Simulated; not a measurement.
Values are calculated unless marked as measured or tabulated.
The mean radii <r> (bohr) of the occupied orbitals of an atom or ion are listed with their occupations. Code: a radial shooting solver on a logarithmic mesh with Libxc functionals. Model: scalar-relativistic Kohn-Sham, exchange-only PBE, spin-unpolarised, spherical densities, finite nucleus; Fermi nuclear charge, rms radius of each element as measured or else 0.836 A^(1/3) + 0.57 fm.

| orbital | occ. | <r> |
|---|---|---|
| 1s | 2 | 0.01051 |
| 2s | 2 | 0.04408 |
| 2p | 6 | 0.04359 |
| 3s | 2 | 0.1147 |
| 3p | 6 | 0.1231 |
| 3d | 10 | 0.1133 |
| 4s | 2 | 0.2449 |
| 4p | 6 | 0.2720 |
| 4d | 10 | 0.2808 |
| 4f | 14 | 0.2679 |
| 5s | 2 | 0.4874 |
| 5p | 6 | 0.5601 |
| 5d | 10 | 0.6368 |
| 6s | 2 | 1.024 |
| 6p | 6 | 1.288 |
| 5f | 14 | 0.8008 |
| 7s | 1 | 2.526 |
| 6d | 5 | 1.906 |

Name the element and its charge.

Answer. Z = 108, hassium, charge +2: Hs2+ in [Rn] 5f14 6d5 7s1. The 1s radius gives Z: for a bare nucleus <r> = (2 gamma + 1)/(2Z) with gamma = sqrt(1 - (Z/c)^2), 0.01033 bohr for Z = 108, and screening makes it slightly larger (0.01051 here). The occupations add up to 106, and the charge is Z minus that.

Cost: the calculation behind this took 0.2 s (wall time) on one thread (processor not recorded).
